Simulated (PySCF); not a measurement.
Spectra and structures to be paired. Computed, not measured: TDDFT CAM-B3LYP/def2-SVPD, vertical, gas phase, core orbitals frozen in the response in PySCF 2.14.0, density-fitted response routines. Geometries: PBE0-D3(BJ)/def2-SVP; one conformer of each isolated species. Triplets are in the Tamm–Dancoff approximation. Relativistic effects are left out although some hold elements past zinc.

A. `OB(O)[Si@H]1CC[SiH2]O1`
B. `FC(F)(F)[Se][SiH3]`
C. `CC(C)NB`
D. `C=CO[SiH2]B(C)C`
E. `[BH3-][NH2+]C1CC1`

Lowest singlet levels (six at most, fewer where fewer were computed) with oscillator strengths:

1. 6.40 eV (f 0.036); 6.69 eV (f 0.008); 7.27 eV (f 0.038); 7.42 eV (f 0.026); 7.49 eV (f 0.018); 7.59 eV (f 0.050); T1 5.36 eV
2. 4.97 eV (f 0.002); 6.02 eV (f 0.019); 7.03 eV (f 0.010); 7.07 eV (f 0.004); 7.19 eV (f 0.012); 7.55 eV (f 0.038); T1 4.43 eV
3. 7.01 eV (f 0.021); 7.09 eV (f 0.017); 7.89 eV (f 0.009); 8.02 eV (f 0.003); 8.04 eV (f 0.002); 8.28 eV (f 0.058); T1 6.87 eV
4. 7.23 eV (f 0.000); 7.37 eV (f 0.032); 7.59 eV (f 0.299); 8.28 eV (f 0.012); 8.62 eV (f 0.002); 8.64 eV (f 0.040); T1 5.70 eV
5. 4.55 eV (f 0.004); 5.38 eV (f 0.008); 6.14 eV (f 0.002); 6.37 eV (f 0.016); 6.56 eV (f 0.054); 6.82 eV (f 0.166); T1 3.82 eV

Question: Which spectrum belongs to which structure?

Answer: 1 = A, 2 = B, 3 = E, 4 = C, 5 = D.
- A: S1 at 6.40 eV, HOMO→LUMO+1 (54%), HOMO→LUMO (31%); Löwdin shares by element: HOMO silicon 21% or more, boron 19%, oxygen 14% or more, carbon 10% or more (atoms not listed hold the other 35%); LUMO boron 30%, oxygen 19% or more, silicon 10% or more (atoms not listed hold the other 41%); HOMO -9.09 and LUMO 0.62 eV.
- B: S1 at 4.97 eV, HOMO→LUMO (89%); Löwdin shares by element: HOMO selenium 74%, silicon 10%, carbon 7%; LUMO selenium 49%, silicon 20%, carbon 10%, hydrogen 6% or more; HOMO -8.82 and LUMO 0.07 eV.
- C: S1 at 7.23 eV, HOMO-1→LUMO+1 (95%); Löwdin shares by element: HOMO nitrogen 52%, carbon 17% or more, boron 15% (atoms not listed hold the other 17%); LUMO boron 28%, carbon 26% or more, hydrogen 8% or more (atoms not listed hold the other 37%); HOMO -9.27 and LUMO 1.15 eV; point group Cs, 1 of its 6 listed states under f = 0.0005.
- D: S1 at 4.55 eV, HOMO→LUMO (54%), HOMO-1→LUMO (44%); Löwdin shares by element: HOMO carbon 55% or more, oxygen 24%, silicon 4% (atoms not listed hold the other 18%); LUMO boron 41%, carbon 22% or more, silicon 16% (atoms not listed hold the other 22%); HOMO -8.07 and LUMO -0.29 eV.
- E: S1 at 7.01 eV, HOMO-1→LUMO (84%), HOMO-1→LUMO+2 (10%); Löwdin shares by element: HOMO (one of a set within 0.03 eV) hydrogen 45% or more, boron 42%, nitrogen 6%; LUMO hydrogen 29% or more, boron 15%, carbon 13% or more (atoms not listed hold the other 43%); HOMO -9.11 and LUMO 0.79 eV.


Run times: 5 timed runs behind this (TDDFT CAM-B3LYP/def2-SVPD; inputs of 9 to 18 atoms) took 52 s to 5.7 min of wall time each (median 3 min), on one thread of various Arm Neoverse processors. The hosts were shared with other jobs.
